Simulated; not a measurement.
Species: Ti2+. Configuration: [Ar] 3d2. Calculated with a radial shooting solver on a logarithmic mesh with Libxc functionals: Dirac Kohn-Sham, PW91, spin-unpolarised, spherical densities, finite nucleus; open shells fill j = l - 1/2 first; Fermi nuclear charge, rms radius 3.5921 fm.

Radial electron density D(r) = 4 pi r^2 rho(r):

```
   r/bohr * D(r) (the largest magnitude, 27.9, reaches the edge; | marks zero)
 0.007499 |       *
 0.009764 |          *
  0.01271 |                *
  0.01656 |                       *
  0.02156 |                                *
  0.02807 |                                         *
  0.03655 |                                                *
   0.0476 |                                                   *
  0.06198 |                                                *
  0.08135 |                                          *
   0.1059 |                                      *
   0.1379 |                                         *
   0.1796 |                                                  *
   0.2339 |                                                      *
   0.3045 |                                             *
   0.3965 |                           *
   0.5163 |                *
   0.6723 |                *
   0.8755 |                   *
     1.14 |               *
    1.484 |        *
    1.948 |  *
    2.537 |*
    3.304 *
    4.302 *
    5.601 *
```

D(r) has 3 maxima, at r = 0.0480, 0.226, 0.875 bohr, and minima at 0.109, 0.568 bohr, inside which lie 2.15, 10.44 electrons.

Run time: the run behind this took 0.08 s on one thread (processor not recorded).
